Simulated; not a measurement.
The bohrium ion Bh12+, configuration [Rn] 5f9.

All-electron calculation, Dirac Kohn-Sham, PBE, spin-unpolarised, spherical densities, point nucleus; open shells fill j = l - 1/2 first. Program: a radial shooting solver on a logarithmic mesh with Libxc functionals.

Energy parts (eV):
total: -1138585.26
kinetic: 1574221.05
electron-nucleus: -3085835.76
Hartree: 390256.02
exchange-correlation: -17226.57

Orbitals (lengths in bohr, moments of r in powers of bohr):
orbital  occ.  eigenvalue (eV)      <r>
1s1/2       2        -170390.9  0.01063
2s1/2       2        -34045.80  0.04373
2p1/2       2        -32943.86  0.03451
2p3/2       4        -24524.18  0.04706
3s1/2       2        -9161.260   0.1153
3p1/2       2        -8670.521   0.1074
3p3/2       4        -6654.951   0.1297
3d3/2       4        -5946.105   0.1109
3d5/2       6        -5584.028   0.1171
4s1/2       2        -2704.875   0.2479
4p1/2       2        -2476.558   0.2444
4p3/2       4        -1912.306   0.2858
4d3/2       4        -1572.649   0.2778
4d5/2       6        -1477.635   0.2891
4f5/2       6        -1031.110   0.2691
4f7/2       8        -1003.674   0.2744
5s1/2       2        -829.6934   0.4938
5p1/2       2        -731.8519   0.5048
5p3/2       4        -574.1370   0.5855
5d3/2       4        -434.9318   0.6220
5d5/2       6        -411.5079   0.6460
6s1/2       2        -294.5908   0.9784
6p1/2       2        -258.5367    1.034
5f5/2       6        -247.8175   0.7456
5f7/2       3        -242.8758   0.7591
6p3/2       4        -219.3382    1.190
6d3/2       0        -171.5886    1.350
6d5/2       0        -166.3373    1.392
7s1/2       0        -146.5292    1.780

The highest occupied level is 6p3/2 at -219.34 eV. The density falls to 0.001 e/bohr^3 at r = 2.39 bohr. For comparison, the ionisation energy in NIST's Atomic Spectra Database is 255 eV (theoretical). In exact Kohn-Sham theory the highest level is minus the ionisation energy, but local and semilocal functionals leave it too shallow, through self-interaction and a potential that decays too fast; potentials with the right tail come closer. Summed over all electrons, <r^2> = 26.93 bohr^2, which gives a Langevin (diamagnetic) susceptibility term of -21.3 x 10^-6 cm^3/mol.

Beside tabulated values, note that spin-unpolarised runs miss the spin-polarisation part of the exchange energy of open shells.

The calculation behind this needed 0.22 s (wall time) on one thread (processor not recorded).
